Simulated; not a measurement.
Cf4+, configuration [Xe] 4f14 5d10 5f8 6s1.75 6p6 7s0.25 (fractional occupations, a model configuration).

Method: scalar-relativistic Kohn-Sham, Wu-Cohen GGA, spin-polarised, spherical densities, finite nucleus; open shells are filled with parallel spins first (spin-orbit coupling, left out, can overturn this in heavy ions); Fermi nuclear charge, rms radius 5.84 fm (estimated from 0.836 A^(1/3) + 0.57 fm); computed with a radial shooting solver on a logarithmic mesh with Libxc functionals.

Energy parts (eV):
part                       energy
total                  -895459.57
kinetic                1082366.09
electron-nucleus      -2289316.62
Hartree                 325815.78
exchange-correlation    -14324.83

Orbitals (lengths in bohr, moments of r in powers of bohr):
orbital  occ.  eigenvalue (eV)   <1/r>
1s up       1        -135524.8   138.0
1s down     1        -135524.8   138.0
2s up       1        -26014.51   32.58
2s down     1        -26014.46   32.58
2p up       3        -21117.91   26.21
2p down     3        -21117.87   26.21
3s up       1        -6736.423   11.93
3s down     1        -6735.550   11.93
3p up       3        -5396.697   10.16
3p down     3        -5395.778   10.17
3d up       5        -4342.644   9.355
3d down     5        -4341.911   9.355
4s up       1        -1813.878   5.229
4s down     1        -1813.294   5.228
4p up       3        -1377.178   4.520
4p down     3        -1376.676   4.520
4d up       5        -976.0038   4.080
4d down     5        -975.4446   4.080
4f up       7        -565.2815   3.742
4f down     7        -564.4265   3.742
5s up       1        -451.9859   2.407
5s down     1        -449.2839   2.415
5p up       3        -312.9284   2.055
5p down     3        -309.4973   2.063
5d up       5        -176.9127   1.728
5d down     5        -172.9211   1.734
5f up       7         -52.1364   1.224
5f down     1         -48.1667   1.213
6s up       1        -102.8835   1.052
6s down  0.75         -99.3251   1.041
6p up       3         -67.8613  0.8436
6p down     3         -65.1983  0.8294
7s up    0.25         -34.1788  0.4638
7s down     0         -33.1345  0.4587

The highest occupied level is 7s up at -34.179 eV. The spin density at the nucleus is 833.2 e/bohr^3 (1s 2.5, 2s -3.3, 3s -26.0, 4s 23.9, 5s -95.2, 6s 783.7, 7s 147.7). The electron density at the nucleus is 1.148e+07 e/bohr^3 (large components only). Summed over all electrons, <r^2> = 46.68 bohr^2, which gives a Langevin (diamagnetic) susceptibility term of -37 x 10^-6 cm^3/mol. The density falls to 0.001 e/bohr^3 at r = 3.40 bohr. Spin moment in Bohr magnetons: 6.5.

The run behind this took 0.33 s of wall time on one thread (processor not recorded).
